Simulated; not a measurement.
The numbers below are computed, except where a source is named.
All-electron atom: Po IV in [Xe] 4f14 5d9.5 6s2 6p1 7p0.5 (fractional occupations, a model configuration).

Level of theory: scalar-relativistic Kohn-Sham, r2SCAN, spin-polarised, spherical densities, finite nucleus; open shells are filled with parallel spins first (spin-orbit coupling, left out, can overturn this in heavy ions); meta-GGA in the generalised Kohn-Sham scheme; Fermi nuclear charge, rms radius 5.5628 fm (a radial shooting solver on a logarithmic mesh with Libxc functionals).

Energy parts (eV):
| part | energy |
|---|---|
| total | -603690.56 |
| kinetic | 686728.98 |
| electron-nucleus | -1507581.63 |
| Hartree | 228105.42 |
| exchange-correlation | -10943.33 |

Orbitals (lengths in bohr, moments of r in powers of bohr; <r^-3> diverges for s and p1/2):
orbital,occ.,eigenvalue (eV),<r^-3>,<r^4>,<r^2>,<1/r>
1s up,1,-93359.13,-,3.139e-07,0.0003357,105.2
1s down,1,-93359.09,-,3.139e-07,0.0003357,105.2
2s up,1,-16911.11,-,0.00004481,0.005074,24.75
2s down,1,-16911.01,-,0.00004481,0.005074,24.75
2p up,3,-14432.06,32580,0.00003782,0.004360,21.54
2p down,3,-14431.96,32580,0.00003782,0.004360,21.54
3s up,1,-4143.891,-,0.001596,0.03253,9.178
3s down,1,-4143.861,-,0.001596,0.03253,9.177
3p up,3,-3435.187,7648,0.001804,0.03392,8.250
3p down,3,-3435.144,7648,0.001804,0.03392,8.250
3d up,5,-2731.864,910.8,0.001389,0.02816,7.717
3d down,5,-2731.784,910.8,0.001389,0.02816,7.716
4s up,1,-998.5054,-,0.03423,0.1544,3.956
4s down,1,-998.3931,-,0.03423,0.1544,3.956
4p up,3,-765.3678,1903,0.04613,0.1772,3.548
4p down,3,-765.2680,1903,0.04612,0.1772,3.548
4d up,5,-500.6549,202.3,0.06118,0.1977,3.194
4d down,5,-500.5360,202.3,0.06113,0.1976,3.194
4f up,7,-210.6096,42.06,0.09144,0.2189,2.813
4f down,7,-210.4629,42.08,0.09120,0.2187,2.814
5s up,1,-210.3064,-,0.7718,0.7355,1.687
5s down,1,-209.7445,-,0.7711,0.7352,1.688
5p up,3,-143.8253,373.7,1.323,0.9501,1.455
5p down,3,-143.2221,374.1,1.318,0.9490,1.455
5d up,5,-68.4628,28.46,3.693,1.520,1.137
5d down,4.5,-67.7312,28.65,3.606,1.506,1.140
6s up,1,-48.0605,-,22.78,3.996,0.6821
6s down,1,-46.5251,-,22.31,3.948,0.6888
6p up,1,-33.2262,56.04,49.32,5.824,0.5583
6p down,0,-31.3991,57.94,46.49,5.683,0.5652
7s up,0,-18.0666,-,502.5,19.24,0.3032
6d up,0,-17.9102,3.218,241.7,12.70,0.3792
6d down,0,-15.0367,3.928,185.0,11.02,0.4109
7p up,0.5,-14.3060,12.59,921.0,26.24,0.2579

The highest occupied level is 7p up at -14.306 eV. The configuration is held as typed, so some empty levels lie below it. Summed over all electrons, <r^2> = 55.43 bohr^2, which gives a Langevin (diamagnetic) susceptibility term of -43.9 x 10^-6 cm^3/mol. Spin moment in Bohr magnetons: 2. The density falls to 0.001 e/bohr^3 at r = 3.96 bohr.

Timing: the run behind this needed 0.3 s (wall time) on one thread (processor not recorded).
